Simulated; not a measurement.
The numbers below are computed, except where a source is named.
All-electron atom: Si in [He] 2s2 2p5.5 3s2 3p2 4f0.5 (fractional occupations, a model configuration). Code: a radial shooting solver on a logarithmic mesh with Libxc functionals. Model: scalar-relativistic Kohn-Sham, SCAN, spin-unpolarised, spherical densities, finite nucleus; meta-GGA in the generalised Kohn-Sham scheme; Fermi nuclear charge, rms radius 3.1224 fm.

X-ray form factor f0, the Fourier transform of the density (f0(0) = 14):

| sin(theta)/lambda (1/angstrom) | f0 (electrons) |
|---|---|
| 0.05 | 13.045 |
| 0.1 | 11.919 |
| 0.15 | 10.612 |
| 0.2 | 9.468 |
| 0.25 | 8.584 |
| 0.3 | 7.917 |
| 0.4 | 6.913 |
| 0.5 | 6.036 |
| 0.6 | 5.188 |
| 0.8 | 3.719 |
| 1 | 2.700 |
| 1.25 | 1.972 |
| 1.5 | 1.602 |
| 2 | 1.266 |

Cost: the calculation behind this took 0.21 s of wall time on one thread (processor not recorded).
